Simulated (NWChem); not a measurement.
```json
[
 {"": "A", "SMILES": "[Pb]([Br])[OH]", "formula": "PbHOBr, singlet", "geometry optimised at": "PBE0/def2-SVP"},
 {"": "B", "SMILES": "O=C/C=N/[SiH3]", "formula": "C2H5NOSi", "geometry optimised at": "B3LYP/6-31G* (spherical d)"},
 {"": "C", "SMILES": "CC#[N]->[CuH]", "formula": "C2H4CuN", "geometry optimised at": "PBE0/def2-SVP"},
 {"": "D", "SMILES": "[SiH2](O)[O][GeH3]", "formula": "GeSiH6O2", "geometry optimised at": "PBE0/def2-SVP"}
]
```

### Question
Rank by dipole moment, lowest first, as NWChem gives it at HCTH/407/def2-SVP; def2 core potentials past Kr. Flexible species stand in one conformer each, which need not be the lowest.

### Answer
D (1.30 D), B (1.97 D), A (4.91 D), C (8.16 D)
